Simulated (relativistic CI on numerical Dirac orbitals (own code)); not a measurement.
**Sensitivity of the levels of Fl23+ to α and to the nuclear radius**

Computed by Dirac-Coulomb-Breit CI, KLI orbitals optimised for each configuration, derivatives by finite differences, unscaled Slater integrals, QED left out (own radial code, finite nucleus).

CI space (outside the closed core [Xe] 4f14 5d10 6p6): 5f5.6s2, 5f4.6s2.7s, 5f3.6s2.7s2, 5f4.6s.7s2, 5f5.7s2. Levels of other configurations are missing.

With x = (α/α₀)² − 1 an excitation energy changes as ω = ω₀ + qx; K = 2q/ω₀ is the relative enhancement. Terms are leading LS components, so labels can repeat. The field-shift factor is F = δν/δ⟨r²⟩ for the transition from the lowest level.

Lowest level 5f5.6s2 4G°_5/2.

```tsv
Level	ω₀ (cm⁻¹)	q (cm⁻¹)	K	F (GHz/fm²)
5f5.6s2 6H°_7/2	54061.2	61890	2.29	42.5
5f5.6s2 6H°_5/2	59872.3	59840	2	42.7
5f5.6s2 4F°_3/2	63243.6	59960	1.9	43.5
5f5.6s2 6F°_1/2	70264.6	63280	1.8	46.6
5f5.6s2 6H°_9/2	76573.9	67650	1.77	50.2
5f5.6s2 2L°_15/2	77294.4	57270	1.48	45.2
5f5.6s2 4I°_11/2	83468.1	63580	1.52	49.6
5f5.6s2 4L°_13/2	86800.1	62750	1.45	49.9
5f5.6s2 6F°_7/2	88988.8	73160	1.64	55.5
5f5.6s2 4G°_9/2	100162.6	71510	1.43	57
5f5.6s2 4P°_5/2	108198.2	68760	1.27	57.2
5f5.6s2 4G°_11/2	112846.2	72530	1.29	60.1
5f5.6s2 4P°_3/2	119074.6	62500	1.05	56.3
5f5.6s2 6H°_9/2	125966.0	112400	1.78	83
5f5.6s2 6F°_5/2	127685.5	118800	1.86	86.6
5f5.6s2 4F°_3/2	132632.1	120200	1.81	88.4
5f5.6s2 4M°_15/2	133243.4	120700	1.81	88.8
5f5.6s2 6H°_11/2	133515.0	120900	1.81	88.9
5f5.6s2 2P°_1/2	136098.9	114500	1.68	86.2
5f5.6s2 6H°_13/2	136900.2	123100	1.8	90.8
5f5.6s2 2G°_7/2	137186.4	107000	1.56	82.7
5f5.6s2 4M°_17/2	141735.2	117900	1.66	89.2
5f5.6s2 4G°_7/2	145851.3	120800	1.66	91.4
```

At this charge energies of transitions that change n are usually good to better than 1 %, and those within a shell (Δn = 0) to a few per cent. Terms inside the open d or f shell come out 10 to 20 % too wide with unscaled integrals.
